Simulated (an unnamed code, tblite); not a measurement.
Forces on Cr octamethylporphyrin (C28H28CrN4) at its r2SCAN-D4/def2-SVP geometry. The state is a quintet with charge 0.

The xTB rows come from tblite. Single mean-field runs in def2-SVP are fitted with def2-universal-jkfit.

GFN2-xTB (tblite), largest force 0.44 eV/Å:

```xyz
61
positions Å, forces eV/Å
C     0.414    0.066   -5.635    0.112    0.161   -0.381
C     0.051   -0.449   -4.283   -0.166   -0.273    0.304
C    -0.594   -1.619   -3.946    0.195    0.378    0.117
C    -1.110   -2.697   -4.840   -0.154   -0.317   -0.243
C    -0.695   -1.630   -2.498   -0.014   -0.020    0.048
C    -1.285   -2.652   -1.754    0.002    0.004    0.002
C    -1.402   -2.699   -0.364    0.017    0.026   -0.044
N    -0.950   -1.729    0.497    0.000   -0.002    0.001
C    -1.265   -2.162    1.763    0.021    0.044    0.024
C    -0.983   -1.467    2.939    0.001    0.002   -0.004
C    -0.340   -0.233    3.035   -0.019   -0.040   -0.031
N     0.124    0.498    1.969   -0.001    0.001    0.002
C     0.686    1.635    2.498    0.014    0.020   -0.048
C     1.283    2.653    1.754   -0.002   -0.004   -0.002
C     1.408    2.695    0.365   -0.017   -0.026    0.044
N     0.953    1.727   -0.497    0.002    0.001   -0.001
C     1.274    2.158   -1.762   -0.022   -0.043   -0.024
C     0.985    1.466   -2.939   -0.002   -0.002    0.004
C     0.334    0.236   -3.036    0.019    0.040    0.031
N    -0.127   -0.496   -1.969   -0.001    0.000   -0.002
C     1.955    3.438   -1.705   -0.079   -0.090    0.425
C     2.445    4.191   -2.897    0.134    0.205   -0.352
C     2.040    3.775   -0.372   -0.127   -0.278   -0.320
C     2.644    4.988    0.253    0.171    0.342    0.194
C     0.576    1.629    3.945   -0.191   -0.381   -0.116
C     1.081    2.713    4.838    0.149    0.320    0.243
C    -0.067    0.458    4.282    0.166    0.273   -0.304
C    -0.438   -0.053    5.633   -0.112   -0.161    0.381
C    -1.937   -3.448    1.707    0.077    0.091   -0.425
C    -2.416   -4.206    2.899   -0.133   -0.205    0.352
C    -2.022   -3.784    0.373    0.124    0.279    0.319
C    -2.619   -5.001   -0.251   -0.166   -0.344   -0.194
H     0.100   -0.626   -6.429    0.077    0.189    0.332
H    -0.061    1.041   -5.839    0.111   -0.354    0.171
H     1.503    0.214   -5.734   -0.371   -0.099    0.138
H    -0.633   -3.668   -4.623   -0.100    0.396   -0.002
H    -2.197   -2.841   -4.716    0.383    0.140    0.026
H    -0.925   -2.467   -5.899   -0.027   -0.008    0.389
H    -1.694   -3.497   -2.313    0.161    0.331    0.219
H    -1.296   -1.935    3.876    0.123    0.183   -0.367
H     1.692    3.498    2.312   -0.160   -0.331   -0.219
H     1.299    1.934   -3.876   -0.123   -0.183    0.367
H     2.927    5.136   -2.607   -0.182   -0.344   -0.020
H     3.181    3.605   -3.472   -0.264    0.127    0.285
H     1.621    4.438   -3.588    0.218   -0.129    0.320
H     3.068    5.663   -0.504   -0.171   -0.286    0.202
H     1.899    5.561    0.830    0.182   -0.274   -0.242
H     3.455    4.722    0.952   -0.297   -0.014   -0.279
H     0.880    2.492    5.895    0.034    0.005   -0.388
H     0.610    3.683    4.606    0.100   -0.396    0.008
H     2.170    2.853    4.730   -0.383   -0.140   -0.031
H    -1.528   -0.198    5.728    0.373    0.098   -0.137
H     0.033   -1.029    5.842   -0.109    0.354   -0.171
H    -0.127    0.640    6.427   -0.077   -0.189   -0.332
H    -3.151   -3.624    3.481    0.262   -0.126   -0.287
H    -1.587   -4.452    3.584   -0.220    0.130   -0.319
H    -2.898   -5.151    2.609    0.181    0.345    0.020
H    -1.873   -5.562   -0.840   -0.184    0.270    0.245
H    -3.025   -5.686    0.507    0.164    0.290   -0.202
H    -3.442   -4.743   -0.939    0.301    0.018    0.276
Cr    0.000    0.000    0.000    0.000    0.000    0.000
```

PBE-D4/def2-SVP (unnamed code), largest force 0.34 eV/Å:

```
C -0.042 -0.062 0.144
C 0.075 0.131 -0.093
C -0.082 -0.157 -0.011
C 0.058 0.121 0.091
C -0.043 -0.085 -0.032
C 0.005 0.011 0.007
C -0.031 -0.067 -0.069
N 0.157 0.286 -0.082
C -0.020 -0.025 0.095
C 0.004 0.006 -0.012
C -0.036 -0.058 0.073
N -0.020 -0.082 -0.326
C 0.043 0.085 0.032
C -0.005 -0.011 -0.007
C 0.031 0.067 0.069
N -0.158 -0.286 0.082
C 0.020 0.025 -0.094
C -0.004 -0.006 0.012
C 0.036 0.059 -0.073
N 0.021 0.082 0.326
C 0.015 0.004 -0.176
C -0.051 -0.076 0.134
C 0.036 0.087 0.150
C -0.063 -0.129 -0.074
C 0.083 0.157 0.011
C -0.057 -0.121 -0.091
C -0.076 -0.131 0.093
C 0.044 0.061 -0.143
C -0.014 -0.005 0.177
C 0.050 0.077 -0.134
C -0.036 -0.087 -0.150
C 0.063 0.129 0.075
H -0.069 -0.154 -0.192
H -0.096 0.212 -0.055
H 0.234 0.038 -0.033
H 0.095 -0.216 0.039
H -0.235 -0.042 0.019
H 0.039 0.044 -0.249
H -0.078 -0.163 -0.107
H -0.060 -0.090 0.180
H 0.079 0.163 0.107
H 0.060 0.090 -0.180
H 0.114 0.222 0.057
H 0.159 -0.118 -0.134
H -0.170 0.058 -0.158
H 0.101 0.164 -0.168
H -0.152 0.131 0.130
H 0.176 -0.045 0.155
H -0.042 -0.043 0.249
H -0.094 0.216 -0.042
H 0.235 0.041 -0.016
H -0.234 -0.037 0.032
H 0.095 -0.212 0.056
H 0.068 0.155 0.192
H -0.159 0.117 0.135
H 0.171 -0.057 0.157
H -0.114 -0.222 -0.057
H 0.152 -0.129 -0.132
H -0.098 -0.166 0.168
H -0.179 0.044 -0.153
Cr 0.000 0.000 0.000
```

r2SCAN-D4/def2-SVP (unnamed code), largest force 0.00 eV/Å:

```
C 0.001 0.000 0.000
C -0.001 -0.001 0.001
C 0.001 0.001 0.000
C 0.000 0.000 0.000
C -0.001 0.000 -0.001
C 0.000 0.000 0.000
C 0.000 0.000 -0.001
N 0.000 0.001 0.000
C 0.000 0.000 0.001
C 0.000 0.000 0.000
C 0.000 0.000 0.001
N 0.000 0.000 -0.001
C 0.000 0.001 0.000
C 0.000 0.000 0.000
C 0.000 0.001 0.000
N 0.000 -0.001 0.000
C 0.000 0.000 0.000
C 0.000 0.000 -0.001
C 0.001 0.000 -0.001
N 0.000 0.000 0.001
C 0.000 0.000 0.002
C 0.000 0.000 0.000
C 0.000 0.000 -0.002
C 0.000 0.000 0.001
C 0.000 -0.002 0.000
C 0.000 0.001 0.000
C 0.000 0.001 -0.001
C 0.000 -0.001 0.000
C 0.000 0.000 -0.001
C 0.000 0.000 0.000
C 0.000 0.001 0.001
C 0.000 0.000 0.000
H 0.000 0.001 0.000
H 0.000 0.000 0.000
H 0.000 0.000 0.000
H 0.000 0.000 0.000
H 0.000 0.000 -0.001
H 0.000 -0.001 0.000
H 0.000 0.000 0.000
H 0.000 0.000 0.000
H 0.000 0.000 0.000
H 0.000 0.000 0.000
H 0.000 0.000 0.000
H 0.000 0.000 0.000
H 0.000 0.001 0.000
H -0.001 0.000 0.000
H 0.000 0.000 0.000
H 0.000 0.001 0.000
H 0.001 0.000 0.000
H 0.000 0.000 0.001
H 0.000 0.000 0.000
H 0.000 0.000 0.000
H 0.000 0.000 0.001
H 0.000 0.000 0.000
H -0.001 -0.001 0.000
H 0.000 0.000 0.000
H 0.000 0.000 0.000
H 0.000 0.000 0.000
H 0.000 0.000 -0.001
H 0.000 0.000 0.000
Cr 0.000 0.000 0.000
```

Wall times with 61 atoms in the input: PBE-D4/def2-SVP single point in the unnamed code, 12 s on one NVIDIA H100 GPU, with 2 threads; r2SCAN-D4/def2-SVP single point in the unnamed code, 12 s on one NVIDIA H100 GPU, with 2 threads. They ran on 2 threads of AMD EPYC 7R13, plus one NVIDIA H100 GPU. The times give a sense of scale, and aren't a controlled comparison. The hosts and some GPUs were shared, and the unnamed code was a development build.
